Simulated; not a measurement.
Consider the ligand exchange at a B–C bond: `CCB(S)O[SiH3]` + silanol → `[SiH3]OB(S)O[SiH3]` + ethane.

Program: an electronic-structure code. Geometries: PBE0-D4/def2-TZVP. ΔE: electronic, gas phase. CCSD(T)/CBS is the MP2 limit (def2-TZVPP, def2-QZVPP) plus CCSD(T) − MP2 in def2-TZVPP, frozen cores. This one scheme is used for every species. Each species was taken in one conformer, which may not be the lowest.

```
             species  CCSD(T)/def2-TZVPP energy (Eh)
     `CCB(S)O[SiH3]`                      -868.31277
           `O[SiH3]`                      -366.62321
`[SiH3]OB(S)O[SiH3]`                     -1155.30613
                `CC`                       -79.67544
```

Work out ΔE.

ΔE = (-1155.30613) + (-79.67544) − (-868.31277) − (-366.62321) = -0.04559 Eh = -119.7 kJ/mol. CCSD(T)/CBS gives -118.3 kJ/mol.

Largest T1 diagnostic among the species: 0.013.

From PBE to PBE0 (25 % exact exchange), in def2-TZVPP and without D4, ΔE moves by −3.7 kJ/mol. In def2-TZVPP, CCSD(T) changes the Hartree–Fock value by +19.7 kJ/mol (the triples alone add +2.4 kJ/mol) and MP2 changes it by +21.9 kJ/mol.

Wall times of runs on species here (6 to 15 atoms): PBE0-D4/def2-TZVPP single point (4 runs), 0.65 to 3.9 s each on 2 threads, plus one NVIDIA H100 GPU for 2 of the runs; CCSD(T)/def2-QZVPP single point, 4.8 min on 2 threads. The processor was AMD EPYC 7R13 (where recorded). Some hosts and some GPUs were shared, and the program was a development build.
